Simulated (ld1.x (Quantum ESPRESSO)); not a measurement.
# Configuration tests for Co (ultrasoft)

- Element: cobalt
- Generator: ld1.x (Quantum ESPRESSO) 7.5
- Type: ultrasoft
- Functional: LDA (PZ)
- Relativity: scalar-relativistic
- Frozen core: [Ne]
- Valence charge: 17
- Reference configuration: 3s2 3p6 3d7 4s2 4p0
- Partial waves: 3s (bound): rcut 1.05, rcutus 1.15 bohr; 4s (bound): rcut 1.05, rcutus 1.15 bohr; 3p (bound): rcut 1.15, rcutus 1.25 bohr; 4p (bound, empty): rcut 1.15, rcutus 1.25 bohr; 3d (bound): rcut 1.00, rcutus 1.25 bohr; 3d channel at 0.4 Ry: rcut 1.00, rcutus 1.25 bohr
- Local potential: all-electron potential smoothed inside 1.00 bohr (lloc = -1)
- Core correction: none
- Augmentation charge: PSQ, inside the norm-conserving radii

Energies are relative to the spin-unpolarised reference configuration 3s2 3p6 3d7 4s2 4p0; without spin polarisation the order of configurations can differ from experiment. Spin-polarised rows fill each open shell by Hund’s rule, majority spin first. The frozen-core shift is the all-electron ΔE with the core orbitals held at their reference shape minus the fully relaxed ΔE.

Its overlap operator is not positive definite in a basis up to 400 Ry (lowest eigenvalue s -0.03, p -1.00), so the file is unfit for use: the generalised eigenproblem breaks down once the basis is large enough, and its test numbers describe a broken file.

```json
{"valence configuration": "3s2 3p6 3d7 4s1 4p0", "charge": "+1", "ΔE all-electron (eV)": "9.296", "error AE − PS (meV)": "+0.1", "frozen-core shift (meV)": "+1.0"}
{"valence configuration": "3s2 3p6 3d7 4s0 4p0", "charge": "+2", "ΔE all-electron (eV)": "26.380", "error AE − PS (meV)": "+1.9", "frozen-core shift (meV)": "+2.6"}
{"valence configuration": "3s2 3p6 3d6 4s0 4p0", "charge": "+3", "ΔE all-electron (eV)": "62.569", "error AE − PS (meV)": "+5.4", "frozen-core shift (meV)": "-0.5"}
{"valence configuration": "3s2 3p5 3d7 4s2 4p0", "charge": "+1", "ΔE all-electron (eV)": "73.421", "error AE − PS (meV)": "+2.9", "frozen-core shift (meV)": "+20"}
{"valence configuration": "3s2 3p6 3d7.5 4s1.5 4p0", "charge": "0", "ΔE all-electron (eV)": "-0.980", "error AE − PS (meV)": "+2.3", "frozen-core shift (meV)": "+1.6"}
{"valence configuration": "3s2 3p6 3d7 4s0 4p1", "charge": "+1", "ΔE all-electron (eV)": "14.748", "error AE − PS (meV)": "-0.2", "frozen-core shift (meV)": "+1.5"}
{"valence configuration": "3s2 3p6 3d7 4s1.5 4p0", "charge": "+0.5", "ΔE all-electron (eV)": "3.721", "error AE − PS (meV)": "-0.1", "frozen-core shift (meV)": "+0.4"}
{"valence configuration": "3s2 3p6 3d7 4s2 4p0 (spin-polarised)", "charge": "0", "ΔE all-electron (eV)": "-1.983", "error AE − PS (meV)": "+219", "frozen-core shift (meV)": "+3.4"}
{"valence configuration": "3s2 3p6 3d7 4s1 4p0 (spin-polarised)", "charge": "+1", "ΔE all-electron (eV)": "6.717", "error AE − PS (meV)": "+231", "frozen-core shift (meV)": "+4.2"}
```

A variational frozen-core shift is positive and of second order in the change. This column holds negative values, so the frozen-core run of ld1.x carries numerical noise or an error of first order here, and the column gives no more than the rough size of the effect.

The ghost test of this file was not conclusive.

The run behind this took 3 s (wall time) on one thread (processor not recorded).
